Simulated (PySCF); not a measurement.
Geometry (Å), atoms numbered from 1 in this order:
```xyz
5

Cu   -0.0603    0.1539   -0.1547
C    -0.0781    0.1980    1.6319
O    -0.0759    0.1887    2.7646
O    -0.0550    0.1331   -1.9161
H     0.2693   -0.6737   -2.3258
```

A single conformation, isolated molecule, relativity neglected. Shielding tensors at B3LYP/pcSseg-1 (pcSseg-2 on Cu) (GIAO); PBE0-D3(BJ)/def2-SVP structure; PySCF 2.14.0 with density-fitted response routines.

Chemical shifts δ = σref − σ; TMS for ¹³C and ¹H; ¹⁷O against H2O, all at this level.

```tsv
atoms	nucleus	count	δ (ppm)
C2	¹³C	1	175.9
H5	¹H	1	?
O3	¹⁷O	1	375.3
O4	¹⁷O	1	?
```

Q: Estimate the values marked ?.

A: 
- H5: 1.04 ppm, hydrogen on an oxygen bonded to Cu
- O4: 30.4 ppm, oxygen bonded to Cu, H

OH/NH shifts are gas-phase values; hydrogen bonding in solution moves them, usually downfield. Shifts are as computed, not scaled to solution data. Of 1211 compounds with measured shifts, 218 miss one by over three times the rms of a fit or turn the order of signals round; such compounds aren't used in these exercises. Unscaled 17O shifts of doubly bonded oxygen tend to come out too high, by tens of ppm or more. Experimental scales use liquid or dissolved standards, which lie at an offset from isolated H2O (liquid H2O: subtract about 36 ppm).

The B3LYP/pcSseg-1 Cu:pcSseg-2 NMR shielding run behind this (5 atoms in its input) took 14 s of wall time on one thread (processor not recorded).
